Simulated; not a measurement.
Isolated molecules relaxed with PBE0-D4/def2-TZVP; ΔE leaves out vibrations. CCSD(T)/CBS is the MP2 limit (def2-TZVPP, def2-QZVPP) plus CCSD(T) − MP2 in def2-TZVPP, frozen cores. Functionals use def2-TZVPP. B3LYP here is the variant with VWN-RPA as its local correlation; programs differ in this. One conformer a species, not always the lowest. Close contacts that the SMILES don't draw, and that count in the energies: S···B 2.15 Å in `CBCS`.

`CBNCF` + `O=CCS` → `CBCS` + `O=CNCF`  (formal exchange of groups at a B–N bond)

`CBNCF`:

```xyz
12

C     1.070    0.743    1.515
B     0.680    0.129    0.130
N    -0.654   -0.074   -0.242
C    -1.093   -0.664   -1.449
F    -1.494   -1.978   -1.248
H     1.716    0.049    2.064
H     0.220    0.991    2.157
H     1.667    1.650    1.376
H     1.513   -0.182   -0.678
H    -1.397    0.155    0.403
H    -1.959   -0.142   -1.864
H    -0.270   -0.675   -2.165
```

`O=CCS`:

```xyz
8

O    -0.502   -1.658    0.042
C     0.157   -0.820   -0.506
C     0.252    0.621   -0.097
S    -0.746    1.063    1.333
H     0.771   -1.072   -1.395
H     1.312    0.832    0.087
H    -0.031    1.223   -0.969
H    -1.212   -0.189    1.505
```

`CBCS`:

```xyz
11

C     0.674    1.048   -0.697
B     0.587   -0.110    0.368
C    -0.390   -1.311    0.205
S    -1.318   -0.216    1.367
H    -0.191    1.105   -1.367
H     1.550    0.859   -1.330
H     0.828    2.033   -0.250
H     1.398   -0.192    1.250
H    -0.964   -1.464   -0.706
H    -0.204   -2.245    0.727
H    -1.970    0.493    0.433
```

`O=CNCF`:

Z-matrix (Å, degrees):
```
C
F 1 1.384
N 1 1.414 2 111.2
H 1 1.089 2 108.1 3 119.0
H 1 1.091 2 107.0 3 -120.7
C 3 1.365 1 122.5 2 94.4
H 3 1.006 1 118.9 2 -75.0
O 6 1.203 3 125.0 1 6.0
H 6 1.105 3 112.0 1 -175.3
```

```
             level  ΔE (kJ/mol)  difference from CCSD(T)/CBS
            PBE-D4         47.3                        -18.9
         r2SCAN-D4         50.8                        -15.4
           PBE0-D4         51.3                        -14.9
          B3LYP-D4         63.9                         -2.3
           ωB97X-V         62.6                         -3.6
           ωB97M-V         62.3                         -3.9
            B2PLYP         65.5                         -0.7
               PBE         49.6                        -16.6
            r2SCAN         51.3                        -14.9
              PBE0         53.3                        -12.9
             B3LYP         67.7                          1.5
     HF/def2-TZVPP         85.2                         19.0
    MP2/def2-TZVPP         58.1                         -8.1
   CCSD/def2-TZVPP         70.3                          4.1
CCSD(T)/def2-TZVPP         65.3                         -0.9
      HF/CBS(def2)         86.0                         19.8
       CCSD(T)/CBS         66.2                            0
```

Largest T1 diagnostic among the species: 0.014.

In def2-TZVPP, CCSD(T) changes the Hartree–Fock value by −19.9 kJ/mol (the triples alone add −5.0 kJ/mol) and MP2 changes it by −27.0 kJ/mol. The D4 term adds −3.8 kJ/mol with B3LYP and −1.9 kJ/mol with PBE0; it sums over pairs of atoms, weighted by their polarisabilities, and B3LYP, whose exchange is more repulsive, gets the larger term.

CCSD(T)/CBS has its own doubt, a few kJ/mol and more with outer-core shells, so smaller differences from it don't rank the levels.

Wall-clock times of runs on species here (8 to 12 atoms): PBE-D4/def2-TZVPP single point (4 runs), 1.3 to 5.5 s each; B3LYP-D4/def2-TZVPP single point (4 runs), 2.1 to 10 s each; wB97X-V/def2-TZVPP single point (4 runs), 3.7 to 14 s each; wB97M-V/def2-TZVPP single point (4 runs), 6 to 22 s each; PBE0-D4/def2-TZVP relaxation (4 runs), 13 to 81 s each; CCSD(T)/def2-TZVPP single point (4 runs), 19 s to 9.5 min each. They ran on 2 to 4 threads of various AMD EPYC, Arm Neoverse and Intel Xeon processors. The hosts were shared, and the program was a development build.
